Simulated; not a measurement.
Values are calculated unless marked as measured or tabulated.
Ac16+, 73 electrons, occupied as [Xe] 4f14 5d5.

Code: a radial shooting solver on a logarithmic mesh with Libxc functionals. Model: Dirac Kohn-Sham, BLYP, spin-unpolarised, spherical densities, finite nucleus; open shells fill j = l - 1/2 first; Fermi nuclear charge, rms radius 5.6697 fm.

Energy parts (eV):
total: -699147.70
kinetic: 841420.13
electron-nucleus: -1769025.47
Hartree: 240443.50
exchange-correlation: -11985.86

Orbitals (lengths in bohr, moments of r in powers of bohr):
orbital  occ.  eigenvalue (eV)  <1/r>
1s1/2       2        -107072.0  115.6
2s1/2       2        -19995.35  29.03
2p1/2       2        -19287.87  29.01
2p3/2       4        -16037.15  21.93
3s1/2       2        -5208.980  10.60
3p1/2       2        -4884.203  10.52
3p3/2       4        -4141.478  8.653
3d3/2       4        -3615.038  8.556
3d5/2       6        -3461.681  8.167
4s1/2       2        -1514.037  4.543
4p1/2       2        -1368.475  4.437
4p3/2       4        -1177.397  3.795
4d3/2       4        -942.0436  3.614
4d5/2       6        -906.4810  3.478
4f5/2       6        -597.8923  3.203
4f7/2       8        -588.8523  3.152
5s1/2       2        -541.6769  2.043
5p1/2       2        -484.9690  1.945
5p3/2       4        -437.6751  1.726
5d3/2       4        -351.0773  1.552
5d5/2       1        -343.2117  1.509

The highest occupied level is 5d5/2 at -343.21 eV. For comparison, the ionisation energy in NIST's Atomic Spectra Database is 355 eV (theoretical). In exact Kohn-Sham theory the highest level is minus the ionisation energy, but local and semilocal functionals leave it too shallow, through self-interaction and a potential that decays too fast; potentials with the right tail come closer. The density falls to 0.001 e/bohr^3 at r = 1.95 bohr. Summed over all electrons, <r^2> = 14.78 bohr^2, which gives a Langevin (diamagnetic) susceptibility term of -11.7 x 10^-6 cm^3/mol. The electron density at the nucleus is 4.847e+06 e/bohr^3.

Beside tabulated values, note that spin-unpolarised runs miss the spin-polarisation part of the exchange energy of open shells.

Cost: the calculation behind this took 0.17 s on one thread (processor not recorded).
